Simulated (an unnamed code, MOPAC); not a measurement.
System: ZnI, net charge 1, singlet state. SMILES: [Zn+][I]
Geometry: optimised at B3LYP-D3(BJ)/def2-TZVP (unnamed code).

Unscaled harmonic wavenumbers (cm⁻¹) in rising order, each level at its own minimum reached from this structure; the order of modes can differ between levels, and a negative number is imaginary. B3LYP-D3(BJ)/def2-TZVP (unnamed code): 259.

PM3 (MOPAC): 169. Zero-point energy 0.2 against 0.4 kcal/mol.

HF/3-21G (unnamed code): 249. Zero-point energy 0.4 against 0.4 kcal/mol.

HF/LANL2DZ (unnamed code): 247. Zero-point energy 0.4 against 0.4 kcal/mol.

B3LYP/LANL2DZ (unnamed code): 227. Zero-point energy 0.3 against 0.4 kcal/mol.
